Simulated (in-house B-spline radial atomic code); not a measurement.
Ra²⁺. Computed with a B-spline radial atomic code. Model: non-relativistic spherical atom: semilocal Troullier-Martins pseudo-atom, one channel per l, against all electrons, high spin, G0W0 and RPA with empty states to l = 8, local potential for every l without a channel, a model core (radius 0 = none) keeps its share of the functional.

The core holds an angular momentum without a channel of its own, so the local potential lets valence electrons into it.

Without relativity these are model numbers for so heavy an element.

What the tables leave out is listed at the end.

The pseudopotential gives back the lowest level of each angular momentum of its own functional in the configuration it was made in; a second state of the same l is only approximately right. Exact exchange, RPA and GW see the smooth pseudo-orbitals and miss the exchange with the core, for which the functional's share stands in. The column with an uncorrelated core keeps all orbitals and exact exchange, and so separates missing core correlation from pseudisation. Only the three outermost levels and the lowest empty one were computed. RPA here is direct RPA, with no exchange kernel, and its energies carry an (l + 1/2)⁻⁴ tail. A hybrid on a potential with a model core restores only its own semilocal share of the core's exchange.

Command:
```bash
python run_psgw.py task.json out
```
Settings (lengths in bohr, energies in hartree):
```
Z                      88
electrons              86
configuration          [Xe] 4f14 5d10 6s2 6p6
generated_in           [Rn] 7s2
functional             lda,vwn
core_shells            13
radius_factor          0.9
core_correction        True
```

Time taken, with all properties: 14 s on 1 thread of Intel(R) Xeon(R) 6975P-C (Granite Rapids) (shared host).

Given: made with LDA VWN5; model core radius 1.413 bohr; local radius 1.659 bohr; mean-field start LDA VWN5.

Valence shells of the generating configuration: 6s, 6p, 7s.

Channel: s 1.523, p 1.718, d 2.432 (radii in bohr).

Computed: largest level miss in the spin-unpolarised generating configuration 0.1 eV; valence RPA correlation energy all-electron orbitals -0.34329 hartree; all-electron RPA polarisability, core included 13.133 bohr³; pseudo-atom RPA polarisability 13.106 bohr³.

```
     level  occupied  mean-field all-electron (eV)  mean-field pseudo minus all (eV)  G0W0 all-electron (eV)  G0W0 uncorrelated core minus all (eV)  G0W0 pseudo minus all (eV)  exchange self-energy all-electron (eV)  exchange self-energy pseudo (eV)
        6p         1                       -28.474                            -0.246                 -33.333                                  0.433                      -0.429                                 -21.746                           -17.105
6d (empty)         0                       -12.848                            -0.174                 -9.7394                                  0.148                      -0.438                                 -5.7077                           -3.9073
```

Problem. What is the valence RPA correlation energy pseudo?

Solution. -0.38926 hartree.

Given: mean-field start PBE0.

Computed: valence RPA correlation energy all-electron orbitals -0.31716 hartree; valence RPA correlation energy pseudo -0.359 hartree; pseudo-atom RPA polarisability 12.296 bohr³.

```json
{"level": "6p", "occupied": "1", "mean-field all-electron (eV)": "-29.769", "mean-field pseudo minus all (eV)": "-0.115", "G0W0 all-electron (eV)": "-33.501", "G0W0 uncorrelated core minus all (eV)": "0.422", "G0W0 pseudo minus all (eV)": "0.028", "exchange self-energy all-electron (eV)": "-21.612", "exchange self-energy pseudo (eV)": "-17.016"}
{"level": "6d (empty)", "occupied": "0", "mean-field all-electron (eV)": "-11.79", "mean-field pseudo minus all (eV)": "-0.276", "G0W0 all-electron (eV)": "-9.6739", "G0W0 uncorrelated core minus all (eV)": "0.139", "G0W0 pseudo minus all (eV)": "-0.385", "exchange self-energy all-electron (eV)": "-5.3714", "exchange self-energy pseudo (eV)": "-3.7906"}
```

Problem. What is the all-electron RPA polarisability, core included?

Solution. 12.108 bohr³.

Among the listed levels the largest G0W0 shift of the pseudo-atom is -0.44 eV, for 6d (empty) on the LDA VWN5 start, while leaving the core uncorrelated moves that level by +0.15 eV. So pseudisation and the lost core exchange, not the missing core correlation, make the error. Not in the tables (levels of low weight, unsolved or above zero; the highest and the empty levels are kept at any weight): on LDA the G0W0 levels 6s (pseudo minus all -0.07 eV, weights 0.55 and 0.56); on PBE0 the G0W0 levels 6s (pseudo minus all +0.58 eV, weights 0.71 and 0.72); no Hartree-Fock pseudo-atom is run with a model core.
